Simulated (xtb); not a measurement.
CH5NSZn, SMILES C[S][Zn][NH2]. All values are semi-empirical tight-binding results from xtb (GFN2-xTB unless named), good for trends rather than for accurate numbers. Geometry optimised at GFN2-xTB. The structure was generated by enumeration; whether it is a known compound was not checked. One conformer was computed; it need not be the lowest.

For metal compounds this method's bond lengths and energies can be far off.

```json
{
 "point_group_as_xtb_finds_it": "Cs",
 "orbital_gap": "2.71 eV",
 "zero_point_energy": "38.2 kcal/mol",
 "G − E(el) at 298.15 K (modified RRHO)": "17.4 kcal/mol"
}
```
